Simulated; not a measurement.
Ideal-gas functions of H3ISi, SMILES `[SiH3]I` at 298.15 K and 1 bar, from a frequency run at PBE0-D4/def2-TZVP.

Molar mass 158.01 g/mol, point group C3v (symmetry number 3), electronic degeneracy 1, moments of inertia 5.968, 157.798, 157.798 u Å². Harmonic wavenumbers (cm⁻¹, unscaled): 364, 586, 586, 900, 939, 939, 2242, 2260, 2260.

Use S(trans) = R[1.5 ln M + 2.5 ln T − 1.1517]; rotational temperatures θ = 24.2544 K / I; S(rot) = R[ln(√π/σ · √(T³/θAθBθC)) + 1.5]; for each mode x = 1.438777 ν̃/T, S = R[x/(eˣ − 1) − ln(1 − e⁻ˣ)] and H = RT x/(eˣ − 1); 1 cm⁻¹ = 0.0119627 kJ/mol; R = 8.31446 J/(mol·K).

Q: By hand: the entropy, in J/(mol·K).

A: Translation 172.0. Rotation: θ = 4.0641, 0.1537, 0.1537 K, giving 88.9. Vibration, mode by mode: 4.62, 1.98, 1.98, 0.58, 0.50, 0.50, 0.00, 0.00, 0.00, in all 10.2. Electronic 0.0. Sum 271.1 J/(mol·K).

Q: By hand: H − E and G − E in kJ/mol, counted from the electronic energy.

A: Zero-point energy ½ × 11076 × 0.0119627 = 66.2; thermal vibration 2.2; translation, rotation and pV give 4 RT = 9.9. H − E = 78.3 kJ/mol, and G − E = 78.3 − 298.15 × 271.1/1000 = -2.5 kJ/mol.

Vibration gives 4 % of the entropy.

Wall times of runs on this molecule (5 atoms): PBE0-D4/def2-TZVP relaxation, 9.5 s; PBE0-D4/def2-TZVP vibrational analysis, 46 s. They ran on 2 threads (processor not recorded). The program was a development build.
